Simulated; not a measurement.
Values are calculated unless marked as measured or tabulated.
Species: Ba4+. Configuration: [Kr] 4d10 5s1.75 5p4.25 (fractional occupations, a model configuration). Level of theory: Dirac Kohn-Sham, LDA (Slater exchange, Perdew-Wang correlation), spin-unpolarised, spherical densities, point nucleus; open shells fill j = l - 1/2 first (a radial shooting solver on a logarithmic mesh with Libxc functionals).

X-ray form factor f0, the Fourier transform of the density (f0(0) = 52):

sin(theta)/lambda (1/angstrom),f0 (electrons)
0.05,51.397
0.1,49.711
0.15,47.253
0.2,44.405
0.25,41.493
0.3,38.727
0.4,33.914
0.5,29.958
0.6,26.628
0.8,21.541
1,18.229
1.25,15.452
1.5,13.155
2,9.212

Cost: the calculation behind this took 0.18 s on one thread (processor not recorded).
